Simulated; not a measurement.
The table gives one normalised radial function P(r) = r R(r) of Am2+ in [Rn] 5f7 (r in bohr). All-electron calculation, scalar-relativistic Kohn-Sham, SCAN, spin-polarised, spherical densities, finite nucleus; open shells are filled with parallel spins first (spin-orbit coupling, left out, can overturn this in heavy ions); meta-GGA in the generalised Kohn-Sham scheme; Fermi nuclear charge, rms radius 5.9048 fm. Program: a radial shooting solver on a logarithmic mesh with Libxc functionals.

r,P
0.0008504,0.0000
0.001162,0.0000
0.0016,0.0001
0.002186,0.0002
0.002986,0.0006
0.004079,0.0013
0.005618,0.0029
0.007675,0.0065
0.01049,0.0143
0.01444,0.0312
0.01973,0.0642
0.02695,0.1251
0.03711,0.2279
0.0507,0.3639
0.06927,0.4880
0.09463,0.4855
0.1303,0.2103
0.178,-0.3060
0.2432,-0.7067
0.3349,-0.4818
0.4576,0.3733
0.6251,1.1567
0.8609,1.2169
1.176,0.7210
1.607,0.2568
2.195,0.0520
3.023,0.0052
4.13,0.0002
5.642,0.0000
7.77,0.0000
10.61,0.0000

Which n and l does it have? It may be an empty orbital.

Answer. n = 5, l = 2: the number of nodes gives n - l - 1 = 2, the rise at small r (about r^(l+1), flatter next to the nucleus through relativity) gives l, and the extent must fit the shell. The curve is that of 5d up; the table hardly tells the two spins apart. 5d up: eigenvalue -127.40 eV, 2 radial nodes at r = 0.150, 0.405 bohr, <r> = 0.824 bohr, 90 % of the charge inside 1.20 bohr.

The run behind this took 0.37 s of wall time on one thread (processor not recorded).
